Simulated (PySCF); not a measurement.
Isomers of C6H11N3, mass 125.095 u with the commonest isotopes. Method used: PBE0/pcSseg-1 in PySCF (dipole) on a GFN2-xTB geometry, gas phase. One conformer each, none proved a minimum here; rigid rotors.

Question: Order these by rotational constant A, largest first.
A. `[CH3:1][CH2:2][CH2:3][CH2:4][n:5]1[cH:6][cH:7][n:8][n:9]1` with C1–C2–C3–C4 179°, C2–C3–C4–N5 -66°, C3–C4–N5–C6 -78°
B. `[CH3:1][CH2:2][n:3]1[n:4][c:5]([CH3:6])[c:7]([CH3:8])[n:9]1` with C1–C2–N3–N4 -89°
C. `[CH3:1][CH2:2][n:3]1[n:4][n:5][c:6]([CH3:7])[c:8]1[CH3:9]` with C1–C2–N3–N4 -88°
D. `[CH3:1][c:2]1[cH:3][n:4][n:5]([CH:6]([CH3:7])[CH3:8])[n:9]1` with N4–N5–C6–C7 -60°
E. `[CH3:1][CH2:2][C@@H:3]([CH3:4])[n:5]1[cH:6][cH:7][n:8][n:9]1` with C1–C2–C3–C4 176°, C2–C3–N5–C6 -63°
F. `[CH3:1][CH2:2][CH2:3][n:4]1[cH:5][c:6]([CH3:7])[n:8][n:9]1` with C1–C2–C3–N4 64°, C2–C3–N4–C5 -96°

Answer: D (3996 MHz), F (3554 MHz), A (3439 MHz), B (3126 MHz), C (2971 MHz), E (2649 MHz).

Question: Order these by rotational constant B, smallest first.
A. `[CH3:1][CH2:2][CH2:3][CH2:4][n:5]1[cH:6][cH:7][n:8][n:9]1` with C1–C2–C3–C4 179°, C2–C3–C4–N5 -66°, C3–C4–N5–C6 -78°
B. `[CH3:1][CH2:2][CH2:3][n:4]1[cH:5][c:6]([CH3:7])[n:8][n:9]1` with C1–C2–C3–N4 64°, C2–C3–N4–C5 -96°
C. `c1n(C(C)(C)C)cnn1`
D. `[CH3:1][CH2:2][n:3]1[n:4][c:5]([CH3:6])[c:7]([CH3:8])[n:9]1` with C1–C2–N3–N4 -89°
E. `[CH3:1][CH:2]([CH3:3])[CH2:4][n:5]1[n:6][cH:7][cH:8][n:9]1` with C1–C2–C4–N5 -69°, C2–C4–N5–N6 97°
F. `[CH3:1][CH2:2][C@@H:3]([CH3:4])[n:5]1[cH:6][cH:7][n:8][n:9]1` with C1–C2–C3–C4 176°, C2–C3–N5–C6 -63°

Answer: A (939.3 MHz), E (1011 MHz), B (1031 MHz), D (1150 MHz), C (1277 MHz), F (1312 MHz).

Question: Order these by radius of gyration √(Σ m r²/M), smallest first.
A. `[CH3:1][CH2:2][CH2:3][n:4]1[cH:5][c:6]([CH3:7])[n:8][n:9]1` with C1–C2–C3–N4 64°, C2–C3–N4–C5 -96°
B. `[CH3:1][CH2:2][n:3]1[n:4][n:5][c:6]([CH3:7])[c:8]1[CH3:9]` with C1–C2–N3–N4 -88°
C. `[CH3:1][CH2:2][n:3]1[n:4][c:5]([CH3:6])[c:7]([CH3:8])[n:9]1` with C1–C2–N3–N4 -89°
D. `[CH3:1][CH2:2][CH2:3][CH2:4][n:5]1[cH:6][cH:7][n:8][n:9]1` with C1–C2–C3–C4 179°, C2–C3–C4–N5 -66°, C3–C4–N5–C6 -78°
E. `CC(C)(C)n1cnnc1`
F. `[CH3:1][CH2:2][CH2:3][CH2:4][n:5]1[n:6][cH:7][cH:8][n:9]1` with C1–C2–C3–C4 180°, C2–C3–C4–N5 65°, C3–C4–N5–N6 75°
G. `[CH3:1][CH2:2][C@@H:3]([CH3:4])[n:5]1[cH:6][cH:7][n:8][n:9]1` with C1–C2–C3–C4 176°, C2–C3–N5–C6 -63°

Answer: E (1.997 Å), G (2.036 Å), B (2.072 Å), C (2.146 Å), A (2.176 Å), F (2.221 Å), D (2.244 Å).

| SMILES | point group | Ia (u·Å²) | Ib (u·Å²) | Ic (u·Å²) | κ | μa (D) | μb (D) | μc (D) |
| --- | --- | --- | --- | --- | --- | --- | --- | --- |
| CCn1nc(C)c(C)n1 | Cs | 161.65 | 439.35 | 550.90 | -0.79 | 0.13 | 0.00 | 0.20 |
| CCCCn1ccnn1 | C1 | 146.96 | 538.03 | 574.50 | -0.95 | 2.28 | 3.26 | 2.26 |
| CC[C@@H](C)n1ccnn1 | C1 | 190.81 | 385.33 | 461.18 | -0.72 | 3.58 | 1.47 | 2.79 |
| CCn1nnc(C)c1C | C1 | 170.08 | 392.50 | 511.32 | -0.70 | 1.95 | 4.52 | 0.17 |
| CCCn1cc(C)nn1 | C1 | 142.21 | 489.98 | 552.82 | -0.91 | 2.40 | 2.94 | 2.34 |
| CCCCn1nccn1 | C1 | 147.26 | 527.66 | 558.81 | -0.96 | 0.59 | 0.07 | 0.03 |
| Cc1cnn(C(C)C)n1 | near Cs | 126.48 | 499.29 | 514.53 | -0.98 | 0.15 | 0.18 | 0.01 |
| CC(C)Cn1nccn1 | C1 | 124.33 | 499.93 | 549.33 | -0.94 | 0.62 | 0.01 | 0.15 |
| CC(C)(C)n1cnnc1 | Cs | 158.94 | 395.82 | 443.41 | -0.87 | 6.70 | 0.11 | 0.00 |

Run times: 9 timed runs behind this (PBE0/pcSseg-1 NMR shielding; inputs of 20 atoms) took 34 s to 1.7 min of wall time each (median 62 s), on one thread of various Arm Neoverse and Intel Xeon processors (where recorded). Some hosts were shared, so the times are rough.
